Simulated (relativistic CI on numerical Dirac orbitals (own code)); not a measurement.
Method of calculation: Dirac-Coulomb-Breit CI, KLI orbitals optimised for each configuration, model QED (radiative potential, 1s self-energy scaled to tabulated hydrogen-like ionisation energies), unscaled Slater integrals (own radial code, finite nucleus).

CI space (outside the closed core [Xe] 4f14): 5d10.6s2.6p, 5d10.6s.6p2, 5d10.6s2.6d, 5d10.6s2.5f, 5d10.6p3, 5d10.6s.6p.6d, 5d10.6s2.6f, 5d10.6s2.7s, 5d10.6s2.6g, 5d10.6s.6p.5f, 5d10.6s2.7p, 5d10.6s.6p.6f, 5d10.6s.5f2, 5d10.6p2.5f, 5d9.6s2.6p.5f, 5d10.6p2.6d, 5d10.6s2.7d, 5d10.6s.6p.6g, 5d10.6s.6p.7s, 5d10.6s2.5g, 5d10.6s2.8s, 5d10.6s.6d2, 5d10.6p2.7s, 5d10.6s2.8p, 5d10.6s.6d.7s, 5d9.6s2.6p2, 5d10.6s.6p.7p, 5d10.6s.7s2, 5d10.6s2.8d, 5d10.6p.5f2, 5d10.5f2.6d, 5d10.5f3, 5d10.5f2.6f, 5d10.5f2.7s, 5d10.6p.6d2, 5d10.6d3, 5d10.5f.6d2, 5d10.6d2.6f, 5d10.6d2.7s, 5d10.6s.5f.6d, 5d10.6s.5f.7s, 5d10.5f.6d.7s, 5d10.6p.6f2, 5d10.6d.6f2, 5d10.5f.6f2, 5d10.6f3, 5d10.6f2.7s. Double excitations out of closed p, d and f shells are left out; levels of such configurations are missing from the list, as are those of other unlisted configurations, and high levels can miss mixing partners. These lack a partner that the ground configuration has and come out too high: 5d9.6s2.6p.5f, 5d9.6s2.6p2, 5d10.6s2.6g, 5d10.6s2.7p, 5d10.6s2.7d.

At this charge configurations can still be misplaced by up to about 7 % of their energy. Levels and lines within the n = 5 or 6 shells can be off by up to 10 % or somewhat more, and those that change n by about 2 %, since core polarisation is missing. Levels that differ in their count of f electrons can be misplaced by several ten thousand cm⁻¹, since the correlation energy of f electrons is missing or only estimated; rates across such gaps can be off by orders of magnitude.

Outline of the computed level scheme of Ra VIII. Lowest level of each configuration: 5d10.6s2.6p 2P°_1/2 at 0.0000 eV; 5d10.6s.6p2 4P_1/2 at 15.0976 eV; 5d10.6s2.5f 2F°_5/2 at 24.6921 eV; 5d10.6s2.6d 2D_3/2 at 30.9508 eV; 5d10.6s.6p.5f 4G_5/2 at 37.7261 eV; 5d10.6s2.7s 2S_1/2 at 38.1463 eV; 5d10.6p3 2P°_3/2 at 41.5921 eV; 5d10.6s.6p.6d 4F°_3/2 at 44.1081 eV; 5d10.6s2.7p 2P°_1/2 at 45.4477 eV.

Some strong electric-dipole decays among the lowest 45 levels: 5d10.6s.6p.6d 4D°_1/2 → 5d10.6s.6p2 4P_1/2 (4.7e+10 s⁻¹); 5d10.6s2.6d 2D_3/2 → 5d10.6s2.6p 2P°_1/2 (3.0e+10 s⁻¹); 5d10.6s.6p.6d 4D°_3/2 → 5d10.6s.6p2 4P_1/2 (2.8e+10 s⁻¹); 5d10.6s.6p2 2P_3/2 → 5d10.6s2.6p 2P°_3/2 (2.7e+10 s⁻¹); 5d10.6s2.7s 2S_1/2 → 5d10.6s2.6p 2P°_3/2 (2.6e+10 s⁻¹); 5d10.6s2.6d 2D_5/2 → 5d10.6s2.6p 2P°_3/2 (2.3e+10 s⁻¹); 5d10.6s.6p2 2P_1/2 → 5d10.6s2.6p 2P°_1/2 (2.0e+10 s⁻¹); 5d10.6s.6p.6d 2F°_5/2 → 5d10.6s.6p2 2D_3/2 (1.8e+10 s⁻¹).

LS names give the leading component of a level, which can be under half, so a name can repeat, a term be missing and a line seem to break the LS rules.

Time and hardware: the run behind this took 3.6 s on one thread of AMD EPYC 9R45 (Zen 5). The host was shared with other jobs, which can slow a run.
